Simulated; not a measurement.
System: C₂H₁₀O₂Si₂ (charge 0, singlet). SMILES: C[Si](C)(O)O[SiH3]
Structure (B3LYP-D3(BJ)/def2-TZVP minimum search):
```xyz
16

C     -1.5280    -1.3501    -0.6206
Si    -0.7512     0.1878     0.0717
C     -1.5494     0.7807     1.6450
O     -0.8685     1.3178    -1.1296
O      0.8315    -0.0915     0.4298
Si     2.2770    -0.5030    -0.2155
H     -2.5808    -1.1845    -0.8570
H     -1.0232    -1.6580    -1.5385
H     -1.4649    -2.1740     0.0931
H     -2.6086     0.9967     1.4916
H     -1.4663     0.0259     2.4298
H     -1.0676     1.6902     2.0118
H     -0.5665     2.2110    -0.9487
H      2.1143    -1.5671    -1.2355
H      2.9120     0.6755    -0.8514
H      3.1514    -0.9984     0.8702
```

Wanted: atomisation energy (electronic, to ground-state atoms), in kJ/mol. Correlated levels leave the core frozen unless marked. UHF or UKS for open shells. No spin-orbit coupling. No relativistic terms. The coupled-cluster limit lacks core correlation, which all-electron functionals hold. CBS(X,Y): correlation extrapolated as X^-3; Hartree-Fock from the larger set. [CCSD(T)-MP2]/basis is that difference in the basis named.

| level | program | atomisation energy (kJ/mol) |
|---|---|---|
| HF/STO-3G | unnamed code | 5323.2 |
| HF/6-31G* | unnamed code | 4467.7 |
| HF/aug-cc-pV(T+d)Z | unnamed code | 4581.7 |
| HF/cc-pV(T+d)Z | unnamed code | 4578.0 |
| HF/cc-pV(Q+d)Z | unnamed code | 4594.4 |
| revPBE/def2-TZVPD | unnamed code | 5862.6 |
| r2SCAN/def2-TZVPD | unnamed code | 6069.4 |
| PBE0/def2-TZVP | unnamed code | 5997.1 |
| HSE06-D4/def2-TZVPD | unnamed code + dftd4 | 6032.9 |
| CAM-B3LYP-D3(BJ)/def2-TZVPD | unnamed code + dftd3 | 6102.2 |
| CAM-B3LYP/def2-TZVPD | unnamed code | 6072.0 |
| MP2/STO-3G | unnamed code | 5876.1 |
| MP2/6-31G | unnamed code | 4917.0 |
| MP2/6-31G* | unnamed code | 5520.7 |
| RI-MP2/aug-cc-pV(T+d)Z | unnamed code | 6050.4 |
| RI-MP2/cc-pV(T+d)Z | unnamed code | 6013.2 |
| CCSD/6-31G | unnamed code | 4891.6 |
| CCSD(T)/cc-pVTZ | unnamed code | 5913.9 |
| CCSD(T) with core electrons (1s frozen past Ne)/cc-pwCVTZ | unnamed code | 5969.0 |
| RI-MP2/CBS(cc-pV(T+d)Z,cc-pV(Q+d)Z)+[CCSD(T)-MP2]/cc-pV(T+d)Z | unnamed code | 6107.5 |
| CCSD(T)/CBS(cc-pV(T+d)Z,cc-pV(Q+d)Z) | unnamed code | 6106.2 |
